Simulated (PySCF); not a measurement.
B(H)2(OH)(NH3) (BH6NO), SMILES BO.N (of its parts, which are bonded in the computed structure), neutral, multiplicity 1. The structure is a stationary point at PBE0-D3(BJ)/def2-TZVP.

Level of theory: PBE0-D3(BJ)/def2-TZVP run with PySCF.

Harmonic wavenumbers (cm⁻¹): 180, 261, 351, 571, 627, 804, 880, 1036, 1069, 1136, 1185, 1249, 1293, 1644, 1658, 2409, 2446, 3474, 3592, 3603, 3935. Rotational constants (GHz): 30.88, 8.328, 7.345; symmetry number 1.

Work out the zero-point energy and the ideal-gas rigid-rotor harmonic-oscillator thermochemistry at 298.15 K and 1 atm.

ZPE = ½ Σ hcν = ½ × 33401 cm⁻¹ = 199.78 kJ/mol. H − E(el) = 214.98 kJ/mol. Entropy in J/(mol K): translation 156.73, rotation 94.80, vibration 28.17, total 279.70. G − E(el) = 131.59 kJ/mol. Cp = 74.92 J/(mol K).
